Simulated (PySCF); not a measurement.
C4H6F2, SMILES C/C=C/C(F)F. Atoms are numbered in the order given.

```xyz
12

C     -2.6890     0.4712    -0.2309
C     -1.2227     0.5443     0.0192
C     -0.3093    -0.2694    -0.5122
C      1.1532    -0.1637    -0.2368
F      1.4152     0.7705     0.7042
F      1.6277    -1.3525     0.2147
H     -3.2382     0.3185     0.7129
H     -2.9503    -0.3458    -0.9185
H     -3.0623     1.4171    -0.6572
H     -0.8714     1.3309     0.6970
H     -0.5920    -1.0747    -1.1994
H      1.7357     0.0976    -1.1405
```
Charge 0, spin multiplicity 1.

Coordinates come from a PBE0-D3(BJ)/def2-SVP optimisation. One conformer was computed; it need not be the lowest.

Two levels are set side by side: PBE/pcSseg-1 (PySCF) and HF/pcSseg-1 (PySCF). GIAO shifts against CFCl3 (¹⁹F), TMS (¹H), TMS (¹³C) at the same level; non-relativistic, no solvent, atoms listed together averaged. Differences are taken from unrounded values.

```csv
quantity,HF,PBE,PBE minus HF
δ(¹³C) of C1 (ppm),20.2,23.6,3.4
δ(¹³C) of C2 (ppm),144.3,139.5,-4.8
δ(¹³C) of C3 (ppm),131.3,133.8,2.4
δ(¹³C) of C4 (ppm),103.2,122.1,18.8
"δ(¹H) of H7, H8, H9 (ppm)",2.22,2.19,-0.02
δ(¹H) of H10 (ppm),6.79,6.54,-0.25
δ(¹H) of H11 (ppm),5.87,5.87,-0.01
δ(¹H) of H12 (ppm),5.92,6.67,0.74
```

Rough cost on one machine, each run with all the roots and properties that it gave: HF against PBE within a factor of 2.
